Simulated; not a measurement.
Ionisation ladder of francium, from Fr44+ to Fr65+. Each ion is in the ground configuration listed by NIST, and IE = E(next ion) - E(this ion). Method: Dirac Kohn-Sham, PBE, spin-unpolarised, spherical densities, finite nucleus; open shells fill j = l - 1/2 first; Fermi nuclear charge, rms radius 5.6951 fm; computed with a radial shooting solver on a logarithmic mesh with Libxc functionals.

species	configuration	E (hartree)	IE, Delta-SCF (eV)	-e(HOMO) (eV)	HOMO	IE, NIST (eV)	kind	error (eV)
Fr44+	[Kr] 4d7	-23060.3245	2318.5	2285.2	4d5/2	2317	theory	+1.5
Fr45+	[Kr] 4d6	-22975.1199	2385.6	2352.0	4d5/2	2384	theory	+1.6
Fr46+	[Kr] 4d5	-22887.4490	2453.3	2419.4	4d5/2	2450	theory	+3.3
Fr47+	[Kr] 4d4	-22797.2913	2567.2	2532.4	4d3/2	2564	theory	+3.2
Fr48+	[Kr] 4d3	-22702.9475	2637.3	2602.2	4d3/2	2631	theory	+6.3
Fr49+	[Kr] 4d2	-22606.0275	2708.0	2672.6	4d3/2	2706	theory	+2.0
Fr50+	[Kr] 4d1	-22506.5117	2779.1	2743.5	4d3/2	2774	theory	+5.1
Fr51+	[Kr]	-22404.3810	3054.4	3020.1	4p3/2	3049	theory	+5.4
Fr52+	[Ar] 3d10 4s2 4p5	-22292.1344	3123.2	3088.8	4p3/2	3115	theory	+8.2
Fr53+	[Ar] 3d10 4s2 4p4	-22177.3588	3192.2	3157.7	4p3/2	3190	theory	+2.2
Fr54+	[Ar] 3d10 4s2 4p3	-22060.0470	3261.4	3226.8	4p3/2	3257	theory	+4.4
Fr55+	[Ar] 3d10 4s2 4p2	-21940.1936	3570.1	3532.7	4p1/2	3556	theory	+14.1
Fr56+	[Ar] 3d10 4s2 4p1	-21808.9966	3644.9	3607.4	4p1/2	3635	theory	+9.9
Fr57+	[Ar] 3d10 4s2	-21675.0491	3847.9	3811.1	4s1/2	3828	theory	+19.9
Fr58+	[Ar] 3d10 4s1	-21533.6418	3922.1	3884.8	4s1/2	3907	semi-emp.	+15.1
Fr59+	[Ar] 3d10	-21389.5088	6367.7	6288.6	3d5/2	6365	theory	+2.7
Fr60+	[Ar] 3d9	-21155.5004	6526.8	6447.0	3d5/2	6516	theory	+10.8
Fr61+	[Ar] 3d8	-20915.6433	6687.4	6606.9	3d5/2	6678	theory	+9.4
Fr62+	[Ar] 3d7	-20669.8848	6849.4	6768.2	3d5/2	6849	theory	+0.4
Fr63+	[Ar] 3d6	-20418.1731	7012.8	6930.9	3d5/2	7013	theory	-0.2
Fr64+	[Ar] 3d5	-20160.4573	7177.5	7095.0	3d5/2	7172	theory	+5.5
Fr65+	[Ar] 3d4	-19896.6872	7509.0	7423.2	3d3/2	7500	theory	+9.0

Reference values: NIST Atomic Spectra Database (exp. = measured, semi-emp. = semi-empirical, theory = theoretical value adopted there). The ionisation energy per charge of the ion left behind rises most, in proportion, at Fr59+ ([Ar] 3d10), from 66.476 to 106.13 eV. Spin polarisation and multiplet splitting are left out, so open shells lie too high by an amount that depends on their filling.

Beside tabulated values, note that spin-unpolarised runs miss the spin-polarisation part of the exchange energy of open shells.

Time and hardware: 23 timed runs behind this needed 0.07 to 0.11 s of wall time each (median 0.09 s), on one thread (processor not recorded).
